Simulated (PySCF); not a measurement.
Electron correlation in P (phosphorus, neutral)

[Ne] 3s1 3p4, high-spin 4P determinant (an excited configuration). Calculation: PySCF 2.14, in dyall-acv3z; the spin-free X2C one-electron Hamiltonian (Gaussian nucleus). Frozen: [Ne]; 5 electrons correlated; the 26 highest virtual orbitals of each spin left out.

```
  level  correlation energy (mhartree)
   CCSD                        -115.47
    (T)                         -10.81
CCSD(T)                        -126.28
```

Diagnostics: T1 = 0.039, D1 = 0.1157, largest double amplitude 0.228.

Question: Is a single reference adequate?

Answer: Not fully. T1 exceeds 0.03, a sign that the reference determinant is poor. A double-excitation amplitude exceeds 0.15, a sign of near-degeneracy.

Timing: the PySCF run behind this took 30 s on one thread of Arm Neoverse V1. The host was shared with other jobs, which can slow a run. Work shared with other runs, such as the integrals, isn't counted.
